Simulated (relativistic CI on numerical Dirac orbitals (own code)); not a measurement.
Radial Dirac CI calculation of Fm⁺: levels, rates and radial parameters.

Command:

```sh
python run_levels.py task.json out
```

Input:

```
atom Fm  Z=100  charge=1  electrons=99
nucleus A=257  rms_radius_fm=5.8852
hamiltonian dirac-coulomb  breit=on  qed=on  c_scale=1
orbitals kli  potential=per-configuration
slater_scale 0.85
correlation p86
mixing on
configurations
  [Rn] 5f12 7s
  [Rn] 5f13
  [Rn] 5f12 7p
  [Rn] 5f11 7s2
  [Rn] 5f12 6d
  [Rn] 5f12 7d
  [Rn] 5f11 6d 7s
  [Rn] 5f11 6d2
  [Rn] 5f10 6d2 7s
  [Rn] 5f12 8s
  [Rn] 5f11 6d 7p
  [Rn] 5f11 7s 7p
  [Rn] 5f12 8p
  [Rn] 5f12 9s
  [Rn] 5f12 6f
  [Rn] 5f10 6d 7s2
  [Rn] 5f12 8d
  [Rn] 5f12 9p
  [Rn] 5f11 7p2
  [Rn] 5f12 5g
end
```

Hardware: one thread of Neoverse-V1, on a shared host. Rates were computed among at most 500 levels.

(1) How large is the problem, and how long does it take?

Answers

(1) 15922 determinants at the lowest M give 15922 levels; 214 SCF iterations in all; about 140 s of CPU and 1.2 GiB at the peak.
